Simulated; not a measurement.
Trial structure: ZnCl2 (intended: bonds Zn1–Cl2, Zn1–Cl3), all coordinates scaled by 1.25.

```xyz
3

Zn     0.0000     0.0000     0.0000
Cl     1.8988     0.4720    -1.8205
Cl    -1.8988    -0.4720     1.8205
```
Charge 0, spin multiplicity 3.

Method: PBE0/def2-TZVP, unrestricted.

After 6 energy evaluations the energy has fallen by 14.32 kJ/mol and the intended bonds are there. The end point (D∞h): saddle of order 3, 212i, 72i, 69i cm⁻¹. The lowest imaginary mode moves mainly Zn1, Cl2, Cl3. The symmetry of the start probably held the run here.
Displaced along the imaginary mode, the structure relaxes by a further 40.79 kJ/mol and now it ends as separated ClZn + Cl (closest contact Zn1···Cl3 4.4 Å). No longer counted as bonds: Zn1–Cl3 (2.46 → 4.41 Å). The end point (C∞v): no bound minimum reached, the pieces drift apart.

Final geometry:
```xyz
3

Zn     0.4930     0.1226    -0.4727
Cl     2.0287     0.5043    -1.9450
Cl    -2.6416    -0.6567     2.5327
```

Another start of this set ends 77.0 kJ/mol lower at this level (a strongly bent triplet minimum with the intended bonds Zn1–Cl2, Zn1–Cl3; C2v). At the end point <S²> = 2.01. The multiplicity was held at 3; this triplet is an excited state of ZnCl2, whose ground state, the linear closed-shell singlet, was not run. At the end point: Which piece holds the spin is not read from the run. At the end point: Distances between the pieces and their soft modes are only loosely converged. Bonds are judged by distance (1.2 times the sum of covalent radii, 1.32 for bridging hydrogen, 1.5 where pieces are held stiffly; atoms across a flat four-ring of two O, N, S or halogen bridges, and doubly bridged s-block atoms, are not joined).
